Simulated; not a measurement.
Species: the uranium ion U42+. Configuration: [Kr] 4d10 4f4. All-electron calculation, Dirac Kohn-Sham, BLYP, spin-unpolarised, spherical densities, point nucleus; open shells fill j = l - 1/2 first. Program: a radial shooting solver on a logarithmic mesh with Libxc functionals.

Spin-orbit splittings of the eigenvalues, e(l+1/2) - e(l-1/2), with zeta = 2 splitting/(2l+1) and mean radii in bohr:

| shell | occ. | splitting (eV) | zeta (eV) | <r> j=l-1/2 | <r> j=l+1/2 |
|---|---|---|---|---|---|
| 2p | 6 | 3832 | 2554 | 0.04575 | 0.05598 |
| 3p | 6 | 892.5 | 595.0 | 0.1376 | 0.1556 |
| 3d | 10 | 181.3 | 72.50 | 0.1341 | 0.1394 |
| 4p | 6 | 264.9 | 176.6 | 0.3023 | 0.3321 |
| 4d | 10 | 52.12 | 20.85 | 0.3220 | 0.3303 |
| 4f | 4 | 15.35 | 4.386 | 0.3037 | 0.3073 |
| 5p | 0 | 100.9 | 67.28 | 0.5569 | 0.5988 |

The calculation behind this took 0.12 s (wall time) on one thread (processor not recorded).
